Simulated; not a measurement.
Mean bond length (Å) of eight compounds of closed-shell metals: PBE-D3(BJ) beside PBE0-D3(BJ), computed with an electronic-structure code for isolated molecules in the bases named; differences from unrounded values. The eight are the first of their class met in an unordered collection, after screening for sound electronic states; none was chosen by its value. Each level has its own optimised geometry.

```
molecule                                                                                                                                           basis  PBE0-D3(BJ)  PBE-D3(BJ)  difference
----------------------------------------------------------------------------------------------------------------------------------------------  --------  -----------  ----------  ----------
Zn(Cl)(Et) (C2H5ClZn), SMILES C[CH2][Zn][Cl]                                                                                                    def2-SVP        1.388       1.395       0.007
Ga(H)2(OH)(MeCN) (C₂H₆GaNO), SMILES CC#N.[OH][GaH2] (of its parts, which are bonded in the computed structure), neutral, multiplicity 1         def2-SVP        1.402       1.413       0.011
Al(AsH2)(OH)2 (AlAsH4O2), SMILES [OH][Al]([OH])[AsH2]                                                                                           def2-SVP        1.539           ?           ?
Ga(H)(Cl)2(NH3) (Cl2GaH4N), SMILES N.[Cl][GaH][Cl] (of its parts, which are bonded in the computed structure), neutral, multiplicity 1          def2-SVP        1.585           ?           ?
Zn(F)(GeH3) (FGeH₃Zn), SMILES [F][Zn][GeH3]                                                                                                     def2-SVP        1.748       1.755       0.008
Ga(H)2(OH)(AsH3) (AsGaH₆O), SMILES [AsH3].[OH][GaH2] (of its parts, which are bonded in the computed structure), neutral, multiplicity 1        def2-SVP        1.649       1.665       0.016
Al(Cl)2(Me)(NH3) (CH₆AlCl₂N), SMILES N.[CH3][Al]([Cl])[Cl] (of its parts, which are bonded in the computed structure), neutral, multiplicity 1  def2-SVP        1.465           ?           ?
Al(Cl)(Me)(SiH3) (CH₆AlClSi), SMILES [CH3][Al]([Cl])[SiH3]                                                                                      def2-SVP        1.591       1.600       0.010
```

**Question.** Some entries are withheld; supply them. (The exact figures need the calculation; the answer reports its results.)

**Answer.** 
- Al(Cl)2(Me)(NH3) (CH₆AlCl₂N), SMILES N.[CH3][Al]([Cl])[Cl] (of its parts, which are bonded in the computed structure), neutral, multiplicity 1, PBE-D3(BJ): 1.476
- Al(Cl)2(Me)(NH3) (CH₆AlCl₂N), SMILES N.[CH3][Al]([Cl])[Cl] (of its parts, which are bonded in the computed structure), neutral, multiplicity 1, difference: 0.011
- Ga(H)(Cl)2(NH3) (Cl2GaH4N), SMILES N.[Cl][GaH][Cl] (of its parts, which are bonded in the computed structure), neutral, multiplicity 1, PBE-D3(BJ): 1.598
- Ga(H)(Cl)2(NH3) (Cl2GaH4N), SMILES N.[Cl][GaH][Cl] (of its parts, which are bonded in the computed structure), neutral, multiplicity 1, difference: 0.013
- Al(AsH2)(OH)2 (AlAsH4O2), SMILES [OH][Al]([OH])[AsH2], PBE-D3(BJ): 1.555
- Al(AsH2)(OH)2 (AlAsH4O2), SMILES [OH][Al]([OH])[AsH2], difference: 0.016

PBE-D3(BJ) lies below PBE0-D3(BJ) in 0 and above it in 8 of the eight; the mean signed difference is 0.011 and the largest 0.016 Å.
